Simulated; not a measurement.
Molecular dynamics of GaH₄NO₂

Input file:

```yaml
crystal:
  periodic: [false, false, false]
  atoms:
    - { symbol: Ga, position_ang: [0.085258, -0.259858, 0.138979] }
    - { symbol: "N", position_ang: [-0.053854, 0.008448, 1.916581] }
    - { symbol: H, position_ang: [-0.90988, 0.053917, 2.43033] }
    - { symbol: H, position_ang: [0.741099, 0.140756, 2.508907] }
    - { symbol: O, position_ang: [1.682378, -0.288173, -0.613331] }
    - { symbol: H, position_ang: [1.737337, -0.435531, -1.54356] }
    - { symbol: O, position_ang: [-1.307162, -0.504882, -0.928551] }
    - { symbol: H, position_ang: [-2.184975, -0.513276, -0.585754] }
basis:
  gaussian: { orbitals: def2-SVP }
hamiltonian:
  xc: hf
md:
  timestep: 2.0
  n_steps: 40
  ensemble: nvt_nose_hoover
  temperature: 300.0
  initial_velocities: maxwell_boltzmann
  seed: 873130
```

Run as:

```bash
$ dft run input.yaml --threads 1 --pin off --max-ram 2048MiB --backend cpu --events-out ev --progress --plain --runs-dir out
```

It starts from a relaxed structure.

Output, in part (one step line in 2, the closing report, with atoms numbered from 0):

```
md step     0: t =     0.00 fs  T =   300.0 K  F+E_penalty+E_count = -57944.55744314 eV  E_kin = 0.232668 eV  conserved = -57944.32477514 eV  (33 SCF iters)
md step     2: t =     4.00 fs  T =   228.4 K  F+E_penalty+E_count = -57944.49966828 eV  E_kin = 0.177143 eV  conserved = -57944.32255693 eV  (33 SCF iters)
md step     4: t =     8.00 fs  T =   126.4 K  F+E_penalty+E_count = -57944.39211003 eV  E_kin = 0.098041 eV  conserved = -57944.29423258 eV  (33 SCF iters)
md step     6: t =    12.00 fs  T =    78.6 K  F+E_penalty+E_count = -57944.33187821 eV  E_kin = 0.060943 eV  conserved = -57944.27132122 eV  (33 SCF iters)
md step     8: t =    16.00 fs  T =   149.8 K  F+E_penalty+E_count = -57944.40870424 eV  E_kin = 0.116205 eV  conserved = -57944.29333875 eV  (33 SCF iters)
md step    10: t =    20.00 fs  T =   237.7 K  F+E_penalty+E_count = -57944.50683046 eV  E_kin = 0.184317 eV  conserved = -57944.32435597 eV  (33 SCF iters)
md step    12: t =    24.00 fs  T =   189.2 K  F+E_penalty+E_count = -57944.46515327 eV  E_kin = 0.146752 eV  conserved = -57944.32147838 eV  (33 SCF iters)
md step    14: t =    28.00 fs  T =   106.3 K  F+E_penalty+E_count = -57944.37464501 eV  E_kin = 0.082419 eV  conserved = -57944.29625769 eV  (33 SCF iters)
md step    16: t =    32.00 fs  T =    35.5 K  F+E_penalty+E_count = -57944.30425021 eV  E_kin = 0.027560 eV  conserved = -57944.28132900 eV  (33 SCF iters)
md step    18: t =    36.00 fs  T =    87.0 K  F+E_penalty+E_count = -57944.35899189 eV  E_kin = 0.067451 eV  conserved = -57944.29682426 eV  (33 SCF iters)
md step    20: t =    40.00 fs  T =   204.7 K  F+E_penalty+E_count = -57944.45603716 eV  E_kin = 0.158738 eV  conserved = -57944.30455250 eV  (33 SCF iters)
md step    22: t =    44.00 fs  T =   231.9 K  F+E_penalty+E_count = -57944.47703941 eV  E_kin = 0.179858 eV  conserved = -57944.30739817 eV  (33 SCF iters)
md step    24: t =    48.00 fs  T =   200.4 K  F+E_penalty+E_count = -57944.44825994 eV  E_kin = 0.155409 eV  conserved = -57944.30608697 eV  (33 SCF iters)
md step    26: t =    52.00 fs  T =   109.6 K  F+E_penalty+E_count = -57944.36824616 eV  E_kin = 0.084965 eV  conserved = -57944.29887368 eV  (32 SCF iters)
md step    28: t =    56.00 fs  T =   109.6 K  F+E_penalty+E_count = -57944.36319136 eV  E_kin = 0.085014 eV  conserved = -57944.29559888 eV  (33 SCF iters)
md step    30: t =    60.00 fs  T =   214.0 K  F+E_penalty+E_count = -57944.43572237 eV  E_kin = 0.166003 eV  conserved = -57944.29042100 eV  (33 SCF iters)
md step    32: t =    64.00 fs  T =   262.2 K  F+E_penalty+E_count = -57944.47332477 eV  E_kin = 0.203368 eV  conserved = -57944.29554713 eV  (32 SCF iters)
md step    34: t =    68.00 fs  T =   260.6 K  F+E_penalty+E_count = -57944.48334412 eV  E_kin = 0.202142 eV  conserved = -57944.31209879 eV  (33 SCF iters)
md step    36: t =    72.00 fs  T =   148.4 K  F+E_penalty+E_count = -57944.38631994 eV  E_kin = 0.115124 eV  conserved = -57944.30640697 eV  (33 SCF iters)
md step    38: t =    76.00 fs  T =   115.3 K  F+E_penalty+E_count = -57944.33924817 eV  E_kin = 0.089412 eV  conserved = -57944.28785811 eV  (33 SCF iters)
md step    40: t =    80.00 fs  T =   161.6 K  F+E_penalty+E_count = -57944.34990194 eV  E_kin = 0.125297 eV  conserved = -57944.26639532 eV  (35 SCF iters)
Total energy: -57944.34990194 eV, -2129.4155828052 hartree
Atom 0 at     0.098721    -0.246618     0.136702 Å, force    -1.682847    -0.249989     0.413673 eV/Å
Atom 1 at    -0.057408     0.036356     1.960775 Å, force     0.030926    -0.383942    -0.496408 eV/Å
Atom 2 at    -0.922132    -0.260965     2.398359 Å, force     0.638678     0.229516     0.026007 eV/Å
Atom 3 at     0.743248    -0.020229     2.591070 Å, force    -0.798954     0.014814    -0.563067 eV/Å
Atom 4 at     1.656744    -0.318288    -0.614782 Å, force     0.897654     0.086503    -0.019787 eV/Å
Atom 5 at     1.790362    -0.337287    -1.542679 Å, force    -0.068433    -0.045129    -0.299056 eV/Å
Atom 6 at    -1.342005    -0.544334    -0.956982 Å, force     3.865614    -0.304331    -0.135385 eV/Å
Atom 7 at    -2.149861    -0.335086    -0.619132 Å, force    -2.882638     0.652558     1.074022 eV/Å
Dipole moment:    -0.213886     0.029559     0.267578 e Å
```

All steps were run. The conserved energy wandered by up to 7.4 meV per atom (net 7.3 meV per atom), which is poor conservation. The mean temperature of the second half is 40 % below the set value. A step of 2 fs is long for free X–H stretches (periods near 10 fs) and can bias their spread and the temperature. A run of 0.08 ps of so small a system gives no equilibrium averages.

The same pairs are bonded in the first frame and the last. Pairs count as bonded within 1.25 times the sum of covalent radii (0.12 Å more for H–H).

Last frame:

```xyz
8
Properties=species:S:1:pos:R:3
Ga 0.099 -0.247 0.137
N -0.057 0.036 1.961
H -0.922 -0.261 2.398
H 0.743 -0.020 2.591
O 1.657 -0.318 -0.615
H 1.790 -0.337 -1.543
O -1.342 -0.544 -0.957
H -2.150 -0.335 -0.619
```

Run time: 83 s on 1 thread of Arm Neoverse V1, with other jobs on the host, peak memory 0.18 GiB.
